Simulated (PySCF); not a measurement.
Match the calculated data to a structure.

All candidates are C8H14.

* 13C NMR: chemical shifts (computed TMS as zero) by class: 148.1 (1 C), 135.0 (1 C), 52.9 (1 C), 40.6 (1 C), 35.1 (1 C), 34.5 (1 C), 19.8 (1 C), 16.2 (1 C) ppm [GIAO PBE0/pcSseg-1]
* Dipole: 0.29 D [PBE0/pcSseg-1]
* 1H NMR: chemical shifts (computed TMS as zero) by class: 5.74 (1 H), 2.60 (1 H), 2.42 (1 H), 2.17 (1 H), 2.15 (1 H), 1.87 (3 H), 1.49 (1 H), 1.35 (1 H), 1.10 (3 H), 1.01 (1 H) ppm [GIAO PBE0/pcSseg-1]
* Rotational structure: rotational constants A, B, C: 3.899, 1.269, 1.019 GHz [GFN2-xTB]

Gas-phase values; electronic properties from PySCF, density fitting. Levels stand in brackets. Isolated species at its GFN2-xTB geometry (one conformer only). NMR values are class means; diastereotopic atoms form classes of their own.

Problem. Which candidate is it?
A. `CCC=C1CC(C)C1`
B. `CC(C)[C@@H]1C=CCC1`
C. `CC[C@H]1C=C(C)CC1`
D. `C#CCC[C@H](C)CC`

Solution. C. It is `CC[C@H]1C=C(C)CC1`. Numbering: `[CH3:1][CH2:2][C@H:3]1[CH:4]=[C:5]([CH3:6])[CH2:7][CH2:8]1`. Its formula, C8H14, gives 2 degrees of unsaturation: 1 ring and 1 π bond in the structure found. 8 carbons fall into 8 classes; from least to most shielded: fully substituted alkene carbon [C5] (148.1 ppm), alkene CH carbon [C4] (135.0 ppm), allylic carbon [C3] (52.9 ppm), allylic carbon [C7] (40.6 ppm), ring CH2 carbon [C8] (35.1 ppm), chain CH2 carbon [C2] (34.5 ppm), allylic carbon [C6] (19.8 ppm), methyl carbon [C1] (16.2 ppm). Hydrogen classes from least to most shielded: 1 H on an alkene CH carbon, C4 (5.74 ppm), 1 H on an allylic carbon, C3 (2.60 ppm), 1 H on an allylic carbon, C7 (2.42 ppm), 1 H on an allylic carbon, C7 (2.17 ppm), 1 H on a ring CH2 carbon, C8 (2.15 ppm), 3 H on an allylic carbon, C6 (1.87 ppm), 1 H on a chain CH2 carbon, C2 (1.49 ppm), 1 H on a ring CH2 carbon, C8 (1.35 ppm), 3 H on a methyl carbon, C1 (1.10 ppm), 1 H on a chain CH2 carbon, C2 (1.01 ppm). The optimised geometry has point group C1 and is an asymmetric top.

The others, at the same levels:
- `CC(C)[C@@H]1C=CCC1` fails: its computed 13C shifts are 141.5 (1 C), 138.6 (1 C), 58.3 (1 C), 39.2 (1 C), 37.4 (1 C), 33.1 (1 C), 24.5 (1 C), 23.5 (1 C) ppm, 1H shifts are 6.12 (1 H), 5.97 (1 H), 2.54 (1 H), 2.48 (1 H), 2.25 (1 H), 2.11 (1 H), 1.29 (1 H), 1.10 (3 H), 1.05 (1 H), 0.94 (3 H) ppm and smallest rotational constant is 1.113 GHz (against 1.019 GHz).
- `C#CCC[C@H](C)CC` fails: its computed 13C shifts are 88.8 (1 C), 75.8 (1 C), 41.1 (1 C), 35.7 (1 C), 35.2 (1 C), 18.2 (1 C), 16.8 (1 C), 14.7 (1 C) ppm, 1H shifts are 2.44 (1 H), 2.43 (1 H), 1.78 (1 H), 1.53 (1 H), 1.37 (1 H), 1.35 (1 H), 1.08 (3 H), 1.05 (1 H), 1.00 (1 H), 0.85 (3 H) ppm and rotational constant A is 3.307 GHz (against 3.899 GHz).
- `CCC=C1CC(C)C1` fails: its computed 13C shifts are 140.9 (1 C), 134.9 (1 C), 38.1 (1 C), 36.0 (1 C), 26.8 (1 C), 25.1 (1 C), 24.8 (1 C), 16.9 (1 C) ppm, 1H shifts are 5.55 (1 H), 2.97 (1 H), 2.95 (1 H), 2.29 (1 H), 2.22 (1 H), 2.19 (1 H), 1.99 (2 H), 1.14 (3 H), 0.98 (3 H) ppm and rotational constant A is 5.920 GHz (against 3.899 GHz).

Each candidate is one conformer, not necessarily the lowest. Dipoles, sizes and rotational constants follow the conformer. The torsions of the flexible species, by atom-mapped SMILES:
- `[CH:1]#[C:2][CH2:3][CH2:4][C@H:5]([CH3:6])[CH2:7][CH3:8]`: C2–C3–C4–C5 -58°, C3–C4–C5–C6 -66°, C4–C5–C7–C8 -171°
- `[CH3:1][CH2:2][CH:3]=[C:4]1[CH2:5][CH:6]([CH3:7])[CH2:8]1`: C1–C2–C3–C4 -119°

The conformers of `CC[C@H]1C=C(C)CC1` and `CC(C)[C@@H]1C=CCC1` aren't listed.

Run times: 4 timed runs behind this (PBE0/pcSseg-1 NMR shielding; inputs of 22 atoms) took 31 to 58 s of wall time each, on one thread of Arm Neoverse N1 or Arm Neoverse V1 (where recorded). Some hosts were shared with other jobs.
